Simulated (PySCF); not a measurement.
Job file and geometry (Å, from GFN2-xTB) of an NMR shielding run on `CN1BC=CB1`, C3H7B2N, GIAO PBE0/pcSseg-1 NMR shielding, non-relativistic, gas phase (PySCF 2.14.0, density-fitted response routines); density fitting, a coarse starting grid and PySCF grid level 2 are the driver's defaults:

```
$ OMP_NUM_THREADS=1 python probes_run.py task.json out

{"job": {"kind": "nmr", "xc": "PBE0", "basis": "pcSseg-1"}, "charge": 0, "multiplicity": 1}
C     -1.933273     0.249766     0.028677
N     -0.495515     0.074276     0.005293
B      0.452764     1.073174    -0.340905
C      1.874871     0.401190    -0.224942
C      1.711084    -0.871120     0.161471
B      0.169658    -1.143630     0.330745
H     -2.413448    -0.402472    -0.705796
H     -2.335953     0.001763     1.013852
H     -2.191428     1.282483    -0.203862
H      0.165127     2.165333    -0.642786
H      2.843120     0.847728    -0.411668
H      2.533130    -1.558137     0.316798
H     -0.384526    -2.119867     0.655395
```

Problem. What does the program print?

Solution. 
```
coarse grid: 10832 points
cycle   1  E = -222.6338683488  dE =  7.259e-01  |g| = 3.812e-01  |ddm| = 3.107e+00
cycle   2  E = -222.6273711750  dE =  6.497e-03  |g| = 4.335e-01  |ddm| = 6.965e-01
cycle   3  E = -222.6722159063  dE = -4.484e-02  |g| = 6.605e-02  |ddm| = 3.867e-01
cycle   4  E = -222.6729338682  dE = -7.180e-04  |g| = 2.935e-02  |ddm| = 5.661e-02
cycle   5  E = -222.6731252648  dE = -1.914e-04  |g| = 4.099e-03  |ddm| = 2.309e-02
cycle   6  E = -222.6731293556  dE = -4.091e-06  |g| = 1.305e-03  |ddm| = 4.737e-03
final grid: 104640 points
cycle   7  E = -222.7045695939  dE = -3.546e-05  |g| = 7.127e-03  |ddm| = 2.790e-02
cycle   8  E = -222.7045663572  dE =  3.237e-06  |g| = 8.199e-03  |ddm| = 1.317e-02
cycle   9  E = -222.7045827305  dE = -1.637e-05  |g| = 1.047e-03  |ddm| = 6.709e-03
cycle  10  E = -222.7045829589  dE = -2.284e-07  |g| = 2.179e-04  |ddm| = 7.774e-04
cycle  11  E = -222.7045829687  dE = -9.795e-09  |g| = 4.976e-05  |ddm| = 1.903e-04
cycle  12  E = -222.7045829692  dE = -4.950e-10  |g| = 2.594e-05  |ddm| = 6.007e-05
converged SCF energy = -222.7045829692

GIAO shielding tensors (ppm)
atom      isotropic    diamagn.    paramagn.     s11        s22        s33       span
  0 C      148.664     241.923     -93.259    128.677    131.931    185.385     56.708
  1 N      105.940     328.409    -222.469    -23.487    102.997    238.309    261.796
  2 B       48.240     194.210    -145.969     23.568     32.460     88.693     65.125
  3 C       23.873     259.589    -235.716   -109.382     21.927    159.075    268.457
  4 C       24.437     259.558    -235.121   -108.954     23.427    158.837    267.791
  5 B       47.426     194.239    -146.812     21.183     27.451     93.646     72.463
  6 H       28.481      27.974       0.507     24.511     26.912     34.021      9.510
  7 H       28.489      28.015       0.473     24.609     26.972     33.885      9.275
  8 H       28.532      28.315       0.217     24.960     27.772     32.864      7.904
  9 H       26.168      30.829      -4.661     23.546     27.103     27.855      4.309
 10 H       24.684      31.542      -6.859     20.399     26.257     27.394      6.995
 11 H       24.645      31.524      -6.879     20.355     26.170     27.409      7.054
 12 H       25.997      30.674      -4.676     23.235     26.894     27.863      4.628
```

Size and cost of the density-fitted run: 137 basis functions, 22 s wall time on 1 thread of an Arm Neoverse N1, shared host; peak memory 0.65 GiB.
